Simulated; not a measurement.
`C[O][GeH]([F])[O]C` + `N[SiH](F)[SeH]` → `C[O][GeH]([F])[SeH]` + `CO[SiH](N)F`  (redistribution)

Computed with an electronic-structure code on PBE0-D4/def2-TZVP structures; ΔE is electronic, products minus reactants. CCSD(T)/CBS is the MP2 limit (def2-TZVPP, def2-QZVPP) plus CCSD(T) − MP2 in def2-TZVPP, frozen cores. Functionals use def2-TZVPP. For Ge, Se outer-core shells are correlated without core-valence functions, which leaves a few kJ/mol of doubt a bond. Scalar relativity is left out up to krypton. Each species was taken in one conformer, which may not be the lowest.

`C[O][GeH]([F])[O]C`:

```xyz
13

C    -1.271    1.909    0.119
O    -0.668    0.764   -0.450
Ge    1.000    0.358   -0.085
F     1.130    0.430    1.646
O     1.271   -1.277   -0.621
C     0.378   -2.312   -0.247
H    -0.789    2.834   -0.218
H    -2.312    1.929   -0.208
H    -1.248    1.879    1.213
H     2.057    1.282   -0.679
H     0.416   -2.501    0.831
H    -0.653   -2.078   -0.530
H     0.690   -3.216   -0.771
```

`N[SiH](F)[SeH]`:

Z-matrix (Å, degrees):
```
Si
F 1 1.597
Se 1 2.261 2 113.9
N 1 1.695 2 105.7 3 119.9
H 1 1.481 2 105.0 3 -114.3
H 3 1.469 1 92.3 2 71.4
H 4 1.005 1 121.5 2 -160.7
H 4 1.007 1 121.9 2 42.1
```

`C[O][GeH]([F])[SeH]`:

Cartesian coordinates in Å:
```
C 0.895 0.844 1.024
O 0.188 1.190 -0.151
Ge -0.622 -0.032 -1.113
F 0.602 -1.090 -1.749
Se -2.007 -1.426 0.163
H 1.147 1.772 1.541
H 0.289 0.225 1.695
H 1.820 0.310 0.789
H -1.299 0.709 -2.263
H -1.013 -2.503 0.065
```

`CO[SiH](N)F`:

Cartesian coordinates in Å:
```
C 0.124 -1.784 0.669
O -0.413 -0.708 -0.069
Si 0.328 0.719 -0.308
N -0.853 1.787 -0.861
F 1.002 1.129 1.088
H 0.477 -1.461 1.652
H 0.956 -2.253 0.133
H -0.662 -2.529 0.804
H 1.453 0.676 -1.265
H -0.621 2.636 -1.345
H -1.791 1.788 -0.498
```

**Question.** Is it downhill or uphill in electronic energy at CCSD(T)/CBS, and by how much? (Best estimate.)

**Answer.** The program gave: Downhill: ΔE = -68.4 kJ/mol.

**Question.** What do these levels give: ωB97M-V, B2PLYP, SCS-MP2/def2-TZVPP, HF/def2-QZVPP, MP2/def2-QZVPP, CCSD/CBS(def2)? (Estimate.)

**Answer.** The calculation gave: ωB97M-V -72.1, B2PLYP -72.1, SCS-MP2/def2-TZVPP -67.7, HF/def2-QZVPP -73.3, MP2/def2-QZVPP -68.3, CCSD/CBS(def2) -69.4 kJ/mol.

Largest T1 diagnostic among the species: 0.012.

In def2-TZVPP, CCSD(T) changes the Hartree–Fock value by +5.1 kJ/mol (the triples alone add +1.0 kJ/mol) and MP2 changes it by +5.2 kJ/mol.

Wall-clock times of runs on species here (8 to 13 atoms): PBE0-D4/def2-TZVPP single point (4 runs), 1.5 to 6.5 s each on 2 to 4 threads, plus one NVIDIA H100 GPU for one of the runs; wB97M-V/def2-TZVPP single point (4 runs), 3.8 to 23 s each on 2 to 4 threads, plus one NVIDIA H100 GPU for one of the runs; CCSD(T)/def2-TZVPP single point (4 runs), 7.5 to 99 s each on 2 to 4 threads, plus one NVIDIA H100 GPU for 2 of the runs; PBE0-D4/def2-TZVP vibrational analysis (2 runs), 87 to 99 s each on 4 threads. The processor was AMD EPYC 7R13 (where recorded). Some hosts and some GPUs were shared with other jobs. The program was a development build.
